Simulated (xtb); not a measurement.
The aim was a calculation of C3H6NO, doublet, at a GFN2-xTB geometry, atoms displaced at random by about 0.06 Å a coordinate with GFN2-xTB in xtb.

Here is a job for xtb.
```
$ xtb mol.xyz --gfn 2 --chrg 0 --uhf 1 --opt --alpb tf --json

# file mol.xyz
11

C      1.95121325     0.04150773     0.14635377
N      0.77182926    -0.05469719     0.65472910
C     -0.47192009    -0.06612748    -0.19095184
C     -1.79263609    -0.24016472     0.67121974
O     -0.44365106     0.14987618    -1.30965227
H      2.04342767     1.06759259    -0.28034519
H      2.47589368     0.02256526     1.10958961
H      2.23405143    -0.65833055    -0.50862302
H     -2.28693981    -1.18811238     0.13502192
H     -2.38330504     0.62832731     0.49370568
H     -1.57323982    -0.44415487     1.65236938
```

Output, abridged:

```
   ID    Z sym.   atoms
    1    6 C      1, 3, 4
    2    7 N      2
    3    8 O      5
    4    1 H      6-11

           -------------------------------------------------
          |                Calculation Setup                |
           -------------------------------------------------

########################################################################
[ERROR] Program stopped due to fatal error
-2- Could not setup defaults
-1- solv_model_loadInternalParam: solvent: 'tf' is not parametrized
########################################################################
```

Question: Diagnose this run.

Answer: The solvent name is misspelt. The program stops before any SCF cycle: `-1- solv_model_loadInternalParam: solvent: 'tf' is not parametrized`. Mend: a solvent from the ALPB list, or none as in the mended run.
```diff
-$ xtb mol.xyz --gfn 2 --chrg 0 --uhf 1 --opt --alpb tf --json
+$ xtb mol.xyz --gfn 2 --chrg 0 --uhf 1 --opt --json
```
The mended run converges to -16.39683 Eh.
